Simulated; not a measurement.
Fm I, 100 electrons, occupied as [Rn] 5f12 7s2 (the NIST ground configuration). Method: scalar-relativistic Kohn-Sham, BLYP, spin-polarised, spherical densities, finite nucleus; open shells are filled with parallel spins first (spin-orbit coupling, left out, can overturn this in heavy ions); Fermi nuclear charge, rms radius 5.89 fm (estimated from 0.836 A^(1/3) + 0.57 fm); computed with a radial shooting solver on a logarithmic mesh with Libxc functionals.

Normalised radial functions P(r) = r R(r), r in bohr:

```
   r/bohr * 6s down (the largest magnitude, 1.08, reaches the edge; | marks zero)
0.0005003                             |*
 0.000689                             | *
0.0009565                             | *
 0.001317                             |  *
 0.001814                             |  *
 0.002498                             |  *
 0.003468                             |   *
 0.004776                             |   *
 0.006577                             |  *
 0.009057                             | *
  0.01257                             *
  0.01731                           * |
  0.02384                        *    |
  0.03284                        *    |
  0.04558                          *  |
  0.06277                             | *
  0.08645                             |      *
    0.119                             |    *
   0.1653                        *    |
   0.2276                   *         |
   0.3134                             *
   0.4316                             |             *
   0.5992                             |      *
   0.8251             *               |
    1.136  *                          |
    1.565         *                   |
    2.172                     *       |
    2.992                           * |
     4.12                             *
    5.673                             *
    7.876                             *
    10.85                             *
```

6s down: eigenvalue -59.056 eV, 5 radial nodes at r = 0.0131, 0.0551, 0.142, 0.311, 0.662 bohr, <r> = 1.25 bohr, 90 % of the charge inside 1.79 bohr.

The calculation behind this took 0.5 s of wall time on one thread (processor not recorded).
